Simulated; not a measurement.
`BBC(F)C=C` + HBr → `BBBr` + `C=CCF`  (ligand exchange at a B–C bond)

Gas-phase electronic energies from the program, PBE0-D4/def2-TZVP geometries. CCSD(T)/CBS is the MP2 limit (def2-TZVPP, def2-QZVPP) plus CCSD(T) − MP2 in def2-TZVPP, frozen cores. This one scheme is used for every species. Functionals use def2-TZVPP. B3LYP here is the variant with VWN-RPA as its local correlation; programs differ in this. For Br outer-core shells are correlated without core-valence functions, which leaves a few kJ/mol of doubt a bond. Scalar relativity is left out up to krypton. Each species was taken in one conformer, which may not be the lowest.

| level | ΔE (kJ/mol) | difference from CCSD(T)/CBS |
| --- | --- | --- |
| PBE-D4 | -79.0 | 10.4 |
| r2SCAN-D4 | -82.6 | 6.8 |
| PBE0-D4 | -82.9 | 6.5 |
| B3LYP-D4 | -84.3 | 5.1 |
| ωB97X-V | -84.6 | 4.8 |
| ωB97M-V | -82.3 | 7.1 |
| B2PLYP | -90.6 | -1.2 |
| PBE | -83.1 | 6.3 |
| r2SCAN | -84.1 | 5.3 |
| PBE0 | -86.6 | 2.8 |
| B3LYP | -90.5 | -1.1 |
| HF/def2-TZVPP | -106.2 | -16.8 |
| MP2/def2-TZVPP | -89.0 | 0.4 |
| SCS-MP2/def2-TZVPP | -91.5 | -2.1 |
| CCSD/def2-TZVPP | -90.0 | -0.6 |
| CCSD(T)/def2-TZVPP | -87.7 | 1.7 |
| HF/def2-QZVPP | -105.7 | -16.3 |
| MP2/def2-QZVPP | -89.8 | -0.4 |
| SCS-MP2/def2-QZVPP | -92.3 | -2.9 |
| HF/CBS(def2) | -105.6 | -16.2 |
| MP2/CBS(def2) | -90.7 | -1.3 |
| CCSD/CBS(def2) | -91.8 | -2.4 |
| CCSD(T)/CBS | -89.4 | 0 |

Largest T1 diagnostic among the species: 0.012.

In def2-TZVPP, CCSD(T) changes the Hartree–Fock value by +18.5 kJ/mol (the triples alone add +2.4 kJ/mol) and MP2 changes it by +17.2 kJ/mol. The D4 term adds +6.2 kJ/mol with B3LYP and +3.7 kJ/mol with PBE0; it sums over pairs of atoms, weighted by their polarisabilities, and B3LYP, whose exchange is more repulsive, gets the larger term. From PBE to PBE0 (25 % exact exchange), in def2-TZVPP and without D4, ΔE moves by −3.5 kJ/mol.

CCSD(T)/CBS has its own doubt, a few kJ/mol and more with outer-core shells, so smaller differences from it don't rank the levels.

Wall times of runs on species here (2 to 13 atoms): PBE-D4/def2-TZVPP single point (4 runs), 0.55 to 2.3 s each on 2 to 4 threads; wB97X-V/def2-TZVPP single point (4 runs), 1.1 to 6 s each on 2 to 4 threads; CCSD(T)/def2-QZVPP single point (2 runs), 6.5 to 7 s each on 2 threads, plus one NVIDIA H100 GPU for one of the runs; PBE0-D4/def2-TZVP vibrational analysis (3 runs), 3.5 to 89 s each on 2 threads. They ran on various AMD EPYC and Arm Neoverse processors. The hosts and some GPUs were shared, so the times are rough. The program was a development build.
